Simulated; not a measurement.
Reactions of `BO[SiH3]`.

Isolated molecules relaxed with PBE0-D4/def2-TZVP; ΔE leaves out vibrations. CCSD(T)/CBS adds triple-zeta CCSD(T) − MP2 to the extrapolated MP2 energy (def2 sets, frozen cores). This one scheme is used for every species. Functionals use def2-TZVPP. No spin–orbit coupling; open shells (•) take unrestricted orbitals. Each species was taken in one conformer, which may not be the lowest.

```
                                           reaction  ωB97X-V (kJ/mol)
            `BO[SiH3]` + `FCS` → `FCS[SiH3]` + `BO`                28
`BO[SiH3]` + `FC1C=CCC1` → `BO[SiH2]F` + `C1=CCCC1`              -204
                   `BO[SiH3]` → `B[O]`• + `[SiH3]`•               456
          `BO[SiH3]` + `CCNC` → `BNCC` + `CO[SiH3]`                 8
```

Task: Give the CCSD(T)/CBS values in the same order. (Estimate.)

Result: The calculation gave: 28, -218, 472, 10 kJ/mol.

Largest T1 diagnostic: 0.040, for `B[O]`•, so its coupled-cluster energy is less sure.

Wall times of runs on species here: PBE0-D4/def2-TZVP vibrational analysis (12 runs), 8.5 s to 7.9 min each. They ran on 2 to 4 threads of various AMD EPYC and Arm Neoverse processors (where recorded). Some shared hosts; development build.
